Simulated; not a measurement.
PBE against PBE0 for MoH3. Each level is taken at its own relaxed geometries (where no basis is named, def2-TZVP with def2 ECPs; DFT functionals carry a dispersion term only where D3 is named).

The structure compared is the lowest at PBE0 among those that both levels reach and that pass the checks made (modes over 15 cm⁻¹, clear bonding, no singlet with degenerate open orbitals and, where defined, T1 under 0.022 for singlets or 0.03 for open shells and <S²> within 0.1 of the pure value). Its geometry at PBE0:

```xyz
4

Mo    -0.0115     0.0019     0.4655
H      1.5802    -0.0026    -0.1160
H     -0.7825     1.3658    -0.1803
H     -0.7861    -1.3651    -0.1691
```
Charge 0, spin multiplicity 4.

```
quantity                                                PBE  r2SCAN  B3LYP (VWN5)   PBE0  PBE − PBE0
----------------------------------------------------  -----  ------  ------------  -----  ----------
mean Mo–H bond of the quartet (Å)                     1.701   1.697         1.703  1.695      +0.006
highest mode of the quartet (cm⁻¹)                     1870    1897          1887   1909         -39
harmonic zero-point energy of the quartet (kcal/mol)  10.24   10.42         10.35  10.39       -0.15
```

Open shells are unrestricted. Only some starts were tried; other isomers or loose complexes may lie lower. Multiplicity 2 is left out (<S²> = 1.757 at PBE0). Modes are matched by rank, not by symmetry. The multiplicity alone is fixed; the levels may sit in different spatial states. CCSD(T) was run as well, but none of its ends passes the checks.

PBE0 is itself an approximate functional, so these are differences between two approximations. Differences are taken before rounding.
Like structures have the same bonds, angles within 12° and torsions within 30°; open shells and d-metal species must also agree within 0.045 Å and 12 % in the top mode, and such a diatomic may not be both longer by over 0.015 Å and stiffer by over 3 % at one level, to screen out the grossest mismatches of electronic state.
Spin–orbit coupling is left out, which matters for heavy atoms.
Bonds are judged by distance (1.2 times the sum of covalent radii, 1.32 for bridging hydrogen, 1.5 where pieces are held stiffly; atoms across a flat four-ring of two O, N, S or halogen bridges, and doubly bridged s-block atoms, are not joined).
